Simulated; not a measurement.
`[F][Zn][BH][SiH3]` + `BO` → `BOB[SiH3]` + `[F][ZnH]` at 600 K and 1 bar (cleavage of the B–Zn bond).

Gas-phase electronic energies from the program, PBE0-D4/def2-TZVP geometries. CCSD(T)/CBS adds triple-zeta CCSD(T) − MP2 to the extrapolated MP2 energy (def2 sets, frozen cores). This one scheme is used for every species. Scalar relativity is left out up to krypton. One conformer a species, not always the lowest.

| species | CCSD(T)/CBS energy (Eh) | H − E (kJ/mol) | S (J/(mol·K)) |
| --- | --- | --- | --- |
| `[F][Zn][BH][SiH3]` | -2194.43736 | 157.6 | 438.7 |
| `BO` | -101.80414 | 119.7 | 267.1 |
| `BOB[SiH3]` | -417.48760 | 223.7 | 425.8 |
| `[F][ZnH]` | -1878.79355 | 46.7 | 267.2 |

H − E and S are ideal-gas, rigid-rotor, harmonic terms from PBE0-D4/def2-TZVP, for one conformer and one mirror image of each species. 1 Eh = 2625.50 kJ/mol, R = 8.31446 J/(mol·K).

Problem. By hand: ΔE, ΔH, ΔS and ΔG.

Solution. ΔE = (-417.48760) + (-1878.79355) − (-2194.43736) − (-101.80414) = -0.03965 Eh = -104.1 kJ/mol. Δ(H − E) = 223.7 + 46.7 − 157.6 − 119.7 = -6.9, so ΔH = -111.0 kJ/mol. ΔS = 425.8 + 267.2 − 438.7 − 267.1 = -12.8 J/(mol·K). ΔG = -111.0 − 600 × (-12.8)/1000 = -103.3 kJ/mol.

Problem. By hand: the equilibrium constant, and the temperature at which ΔG would vanish if ΔH and ΔS stayed fixed.

Solution. log₁₀ K = −ΔG/(RT ln 10) = 9.0. ΔG = 0 at ΔH/ΔS = 8672 K, far beyond where these terms or the molecules hold.

The number of gas molecules stays the same, so ΔS is small and ΔH decides. A doubt of 5 kJ/mol in ΔE shifts log₁₀ K by 0.4 here. Other conformers and mirror images would add mixing entropy, several J/(mol·K) or more a flexible species. Modes under 60 cm⁻¹, often nearly free rotors, make the harmonic entropy too high. These are equilibria of isolated gas molecules and say nothing of rates. Largest T1 diagnostic: 0.018 (customary marks: 0.02 for closed shells, 0.045 for open ones).

Wall times of runs on species here (3 to 10 atoms): PBE0-D4/def2-TZVP relaxation (4 runs), 3.9 to 62 s each; PBE0-D4/def2-TZVP vibrational analysis (4 runs), 9.5 s to 2.4 min each. They ran on 2 to 4 threads of various AMD EPYC and Arm Neoverse processors (where recorded). Some hosts were shared with other jobs. The program was a development build.
